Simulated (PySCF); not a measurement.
**Electronic structure of Po²⁺ (polonium, charge +2) at the UHF level**

Configuration: [Xe] 4f14 5d10 6s1 6p2 7s1, high-spin 5P determinant (an excited configuration). Calculation: PySCF 2.14, in aug-cc-pVTZ-PP with one added diffuse shell each of d, f type with ECP60MDF (6s5p5d3f, 67 functions); a scalar-relativistic core potential.

* Total energy: -235.049635 hartree
* One-electron energy: -391.7766 hartree
* Hartree (Coulomb) energy: 173.3609 hartree
* Exchange energy: -16.6339 hartree
* ⟨S²⟩: 6.0038
* ⟨L²⟩: 2.156
* Sum of ⟨r⟩: 30.26 bohr
* Sum of ⟨r²⟩: 61.82 bohr²
* Traceless quadrupole moment −½Σ⟨3z² − r²⟩ along its main axis: 0.0278 e·bohr²

| shell | electrons | mean orbital energy (eV) | spread (eV) | rms radius, mean of both spins (bohr) |
| --- | --- | --- | --- | --- |
| 5s α | 1 | -221.42 | 0 | 0.875 |
| 5s β | 1 | -220.29 | 0 | 0.875 |
| 5p α | 3 | -151.54 | 0.266 | 0.988 |
| 5p β | 3 | -150.82 | 0.811 | 0.988 |
| 5d α | 5 | -66.714 | 0.540 | 1.24 |
| 5d β | 5 | -65.712 | 0.955 | 1.24 |
| 6s α | 1 | -45.781 | 0 | 2.07 |
| 6p α | 2 | -30.098 | 0 | 2.53 |
| 7s α | 1 | -14.378 | 0 | 4.69 |

Energies and moments cover only the electrons outside the core potential. Spin-orbit coupling is strong in this species (close to jj coupling), so the high-spin LS determinant is a model state, not a physical level. The outer electron is Rydberg-like, and this basis confines it to a smaller radius and binds it less than a complete one would.
